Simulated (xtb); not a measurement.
H$_{5}$OSi$_{2}$, charge +1, singlet, geometry from GFN2-xTB (a state made from the parent by changing its charge); GFN2-xTB in xtb.

Input for xtb:
```
$ xtb mol.xyz --gfn 2 --chrg 1 --uhf 0 --json

# file mol.xyz
8

Si     1.59954574    -0.37773229     0.26099248
O      0.11241871    -0.02797009     0.01389976
Si    -1.58822372     0.37549154    -0.25789819
H      2.06198035    -1.64827567    -0.25961381
H      2.38253268     0.59991640     0.98929240
H     -1.45781926     1.76253056    -0.67935355
H     -1.93563878    -0.59521692    -1.28506928
H     -2.10891302     0.13617688     1.08022603
```

Task: What does xtb print? Leave out banner, timings and long lists.

Result: 
```
   ID    Z sym.   atoms
    1   14 Si     1, 3
    2    8 O      2
    3    1 H      4-8

           -------------------------------------------------
          |                Calculation Setup                |
           -------------------------------------------------

           -------------------------------------------------
          |                 G F N 2 - x T B                 |
           -------------------------------------------------

          ...................................................
          :                      SETUP                      :
          :.................................................:
          :  # basis functions                  29          :
          :  # atomic orbitals                  27          :
          :  # shells                           13          :
          :  # electrons                        18          :
          :  max. iterations                   250          :
          :  Hamiltonian                  GFN2-xTB          :
          :  restarted?                      false          :
          :  GBSA solvation                  false          :
          :  PC potential                    false          :
          :  electronic temp.          300.0000000     K    :
          :  accuracy                    1.0000000          :
          :  -> integral cutoff          0.2500000E+02      :
          :  -> integral neglect         0.1000000E-07      :
          :  -> SCF convergence          0.1000000E-05 Eh   :
          :  -> wf. convergence          0.1000000E-03 e    :
          :  Broyden damping             0.4000000          :
          :  net charge                          1          :
          :  unpaired electrons                  0          :
          ...................................................

 iter      E             dE          RMSdq      gap      omega  full diag
   1     -9.7302506 -0.973025E+01  0.129E+01    5.04       0.0  T
   2     -9.8252941 -0.950435E-01  0.904E+00    3.35       1.0  T
   3     -9.8313954 -0.610125E-02  0.357E+00    2.97       1.0  T
   4     -9.8320431 -0.647713E-03  0.134E+00    2.80       1.0  T
   5     -9.8324155 -0.372452E-03  0.315E-01    3.27       1.0  T
   6     -9.8327389 -0.323342E-03  0.279E-01    3.12       1.0  T
   7     -9.8327888 -0.499401E-04  0.885E-02    3.23       1.0  T
   8     -9.8328112 -0.223869E-04  0.387E-02    3.21       1.0  T
   9     -9.8328135 -0.234921E-05  0.122E-02    3.19       2.9  T
  10     -9.8328132  0.298746E-06  0.111E-02    3.19       3.2  T
  11     -9.8328137 -0.452852E-06  0.374E-03    3.20       9.5  T
  12     -9.8328137 -0.558098E-07  0.304E-04    3.20     116.4  T
  13     -9.8328137  0.223590E-10  0.191E-04    3.20     185.3  T

   *** convergence criteria satisfied after 13 iterations ***

         :::::::::::::::::::::::::::::::::::::::::::::::::::::
         ::                     SUMMARY                     ::
         :::::::::::::::::::::::::::::::::::::::::::::::::::::
         :: total energy              -9.752442106581 Eh    ::
         :: gradient norm              0.000021338953 Eh/a0 ::
         :: HOMO-LUMO gap              3.195337624775 eV    ::
         ::.................................................::
         :: SCC energy                -9.832811770792 Eh    ::
         :: -> isotropic ES            0.131059251303 Eh    ::
         :: -> anisotropic ES         -0.007406331663 Eh    ::
         :: -> anisotropic XC         -0.012320031993 Eh    ::
         :: -> dispersion             -0.003439098573 Eh    ::
         :: repulsion energy           0.080369664212 Eh    ::
         :: add. restraining           0.000000000000 Eh    ::
         :: total charge               1.000000000000 e     ::
         :::::::::::::::::::::::::::::::::::::::::::::::::::::

           -------------------------------------------------
          |                Property Printout                |
           -------------------------------------------------

    * Orbital Energies and Occupations

         #    Occupation            Energy/Eh            Energy/eV
      -------------------------------------------------------------
         1        2.0000           -0.9886946             -26.9038
         2        2.0000           -0.9326764             -25.3794
         3        2.0000           -0.7944011             -21.6168
         4        2.0000           -0.7123008             -19.3827
         5        2.0000           -0.7042461             -19.1635
         6        2.0000           -0.6971995             -18.9718
         7        2.0000           -0.6410191             -17.4430
         8        2.0000           -0.5928860             -16.1332
         9        2.0000           -0.5914109             -16.0931 (HOMO)
        10                         -0.4739844             -12.8978 (LUMO)
        11                         -0.4165230             -11.3342
        12                         -0.3842243             -10.4553
        13                         -0.3612702              -9.8307
        14                         -0.3553601              -9.6698
        15                         -0.3513814              -9.5616
        16                         -0.3179907              -8.6530
        17                         -0.3156648              -8.5897
        18                         -0.2689856              -7.3195
        19                         -0.1844467              -5.0190
        20                         -0.1454440              -3.9577
       ...                                ...                  ...
        27                          0.7610364              20.7089
      -------------------------------------------------------------
                  HL-Gap            0.1174265 Eh            3.1953 eV
             Fermi-level           -0.5326977 Eh          -14.4954 eV

     #   Z          covCN         q      C6AA      α(0)
     1  14 Si       2.633     0.610   170.436    28.665
     2   8 O        1.531    -0.337    19.758     5.996
     3  14 Si       3.540     0.556    97.914    19.075
     4   1 H        0.922     0.084     1.940     2.178
     5   1 H        0.922     0.084     1.940     2.178
     6   1 H        0.920     0.001     3.035     2.725
     7   1 H        0.920     0.002     3.023     2.719
     8   1 H        0.920     0.001     3.050     2.731

 Mol. C6AA /au·bohr⁶  :       1221.456380
 Mol. C8AA /au·bohr⁸  :      57394.157977
 Mol. α(0) /au        :         66.267901

Wiberg/Mayer (AO) data.
largest (>0.10) Wiberg bond orders for each atom

 ---------------------------------------------------------------------------
     #   Z sym  total        # sym  WBO       # sym  WBO       # sym  WBO
 ---------------------------------------------------------------------------
     1  14 Si   3.560 --     2 O    1.709     4 H    0.887     5 H    0.886
     2   8 O    2.495 --     1 Si   1.709     3 Si   0.643
     3  14 Si   3.404 --     7 H    0.900     6 H    0.899     8 H    0.897
                             2 O    0.643
     4   1 H    0.993 --     1 Si   0.887
     5   1 H    0.993 --     1 Si   0.886
     6   1 H    1.000 --     3 Si   0.899
     7   1 H    1.000 --     3 Si   0.900
     8   1 H    1.000 --     3 Si   0.897
 ---------------------------------------------------------------------------

Topologies differ in total number of bonds
Writing topology from bond orders to xtbtopo.mol

molecular dipole:
                 x           y           z       tot (Debye)
 q only:        0.794      -0.187       0.131
   full:        1.296      -0.305       0.213       3.426
molecular quadrupole (traceless):
                xx          xy          yy          xz          yz          zz
 q only:       12.513      -4.634      -5.567       3.427      -0.150      -6.945
  q+dip:       11.774      -4.379      -4.584       3.607       0.838      -7.190
   full:       13.178      -4.867      -6.532       3.209      -1.163      -6.645

           -------------------------------------------------
          | TOTAL ENERGY               -9.752442106581 Eh   |
          | GRADIENT NORM               0.000021338953 Eh/α |
          | HOMO-LUMO GAP               3.195337624775 eV   |
           -------------------------------------------------

normal termination of xtb
```
